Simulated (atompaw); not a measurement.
# astatine (At): variants of one PAW (atompaw) potential

Base potential:

```json
{"Element": "At", "Generator": "atompaw 4.2.0.5", "Type": "PAW", "Functional": "PBE", "Relativity": "scalar-relativistic", "Frozen core": "[Xe] 4f14 5d10", "Valence charge": "7", "Reference configuration": "6s2 6p5", "Partial waves": "6s (bound): rc 1.50 bohr; 6s channel at 2.05 Ry: rc 1.50 bohr; 6p (bound): rc 2.60 bohr; 6p channel at 2.25 Ry: rc 2.60 bohr; 6d channel at -0.05 Ry: rc 1.95 bohr; 6d channel at 1.15 Ry: rc 1.95 bohr", "Local potential": "bessel scheme, radius 2.50 bohr", "Core correction": "smooth core density matched at 1.75 bohr", "Augmentation charge": "besselshape compensation charge, radius 2.20 bohr; PAW radius 2.60 bohr; waves and projectors: custom polynom gramschmidtortho"}
```

All-electron outer shells of the reference configuration (PBE, scalar-relativistic, ld1.x):

```
shell  level (eV)  outermost node (bohr)  outermost maximum (bohr)
   5p     -116.83                   0.46                      0.82
   5d      -39.62                   0.49                      0.97
   6s      -19.37                   0.93                      1.70
   6p       -6.67                   1.07                      2.19
```

Cutoffs, loose and tight: the cutoffs (Ry, on a coarse ladder) from which the occupation-weighted sum of valence levels, in a spherical-Bessel basis at the reference potential, stays within 10 and 1 mRy of its value at 400 Ry. They see the waves, projectors and local potential, not the compensation charge or the core. A dash means not determined.

A true bound ghost makes a file unfit for plane-wave use even where its test errors are small: the radial tests pick states by their node count and pass the ghost by.

| change | outcome | cutoff, loose | cutoff, tight | bound ghosts |
| --- | --- | --- | --- | --- |
| base | generated | 25 Ry | 50 Ry | d, s |
| local potential vpsmatchnc scheme with l = 3 at 0 Ry, radius 2.50 bohr | failed: atompaw: The overlap operator has at least one negative eigenvalue! | – | – | – |
| augmentation gaussian compensation charge, radius 2.20 bohr; PAW radius 2.60 bohr; waves and projectors: custom polynom gramschmidtortho | generated | 25 Ry | 50 Ry | d, s |
| core correction smooth core density matched at 2.12 bohr | generated | 25 Ry | 50 Ry | d, s |
| functional PBEsol; removed wave 6d channel at 1.15 Ry: rc 1.95 bohr | failed: atompaw: The overlap operator has at least one negative eigenvalue! | – | – | – |
| wave 6s channel at 2.05 Ry: rc 1.50 bohr becomes 6s channel at 4.71 Ry: rc 1.50 bohr | generated | 25 Ry | 50 Ry | d, s |
| augmentation besselshape compensation charge, radius 2.20 bohr; PAW radius 2.60 bohr; waves and projectors: custom polynom vanderbiltortho | generated | 25 Ry | 50 Ry | d, s |

(1) What comes out with this change to the base: local potential bessel scheme, radius 2.34 bohr?

(2) What comes out with this change to the base: all radii scaled by about 0.88 (s 1.32, p 2.28, d 1.72 bohr); local potential bessel scheme, radius 2.20 bohr; augmentation besselshape compensation charge, radius 1.94 bohr; PAW radius 2.28 bohr; waves and projectors: custom polynom gramschmidtortho; core correction smooth core density matched at 1.54 bohr?

Results:

(1) outcome: generated; cutoff, loose: 25 Ry; cutoff, tight: 50 Ry; bound ghosts: s, d.

(2) outcome: generated; cutoff, loose: 30 Ry; cutoff, tight: 55 Ry; bound ghosts: s, d.

Run times: 9 timed runs behind this (2 unconverged or failed) lasted 12 to 15 s of wall time each (median 13 s), on one thread (processor not recorded).
